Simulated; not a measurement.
Species: Rf3+. Configuration: [Rn] 5f13.5 7s1.5 (fractional occupations, a model configuration). Calculated with a radial shooting solver on a logarithmic mesh with Libxc functionals: Dirac Kohn-Sham, LDA (Slater exchange, Perdew-Wang correlation), spin-unpolarised, spherical densities, finite nucleus; open shells fill j = l - 1/2 first; Fermi nuclear charge, rms radius 5.95 fm (estimated from 0.836 A^(1/3) + 0.57 fm).

Unscreened Slater integrals over Kohn-Sham orbitals (cm^-1). Large and small components are both included.

\begin{tabular}{lr}
integral & value \\ \hline
F0(7s1/2,7s1/2) & 74507 \\
F0(7s1/2,5f7/2) & 93733 \\
G3(7s1/2,5f7/2) & 5444.8 \\
F0(7s1/2,5f5/2) & 93981 \\
G3(7s1/2,5f5/2) & 5204.5 \\
F0(7s1/2,6p3/2) & 88505 \\
G1(7s1/2,6p3/2) & 13445 \\
F0(5f7/2,5f7/2) & 212360 \\
F2(5f7/2,5f7/2) & 106090 \\
F4(5f7/2,5f7/2) & 69683 \\
F6(5f7/2,5f7/2) & 51345 \\
F0(5f7/2,5f5/2) & 215290 \\
F2(5f7/2,5f5/2) & 107570 \\
F4(5f7/2,5f5/2) & 70692 \\
G2(5f7/2,5f5/2) & 107340 \\
G4(5f7/2,5f5/2) & 70569 \\
G6(5f7/2,5f5/2) & 52019 \\
F0(5f7/2,6p3/2) & 154470 \\
F2(5f7/2,6p3/2) & 63351 \\
G2(5f7/2,6p3/2) & 35311 \\
G4(5f7/2,6p3/2) & 26978 \\
F0(5f5/2,5f5/2) & 218340 \\
F2(5f5/2,5f5/2) & 109220 \\
F4(5f5/2,5f5/2) & 71839 \\
F0(5f5/2,6p3/2) & 155430 \\
F2(5f5/2,6p3/2) & 62420 \\
G2(5f5/2,6p3/2) & 33278 \\
G4(5f5/2,6p3/2) & 25664 \\
F0(6p3/2,6p3/2) & 132740 \\
F2(6p3/2,6p3/2) & 72837 \\
\end{tabular}

Run time: the run behind this took 0.33 s of wall time on one thread (processor not recorded).
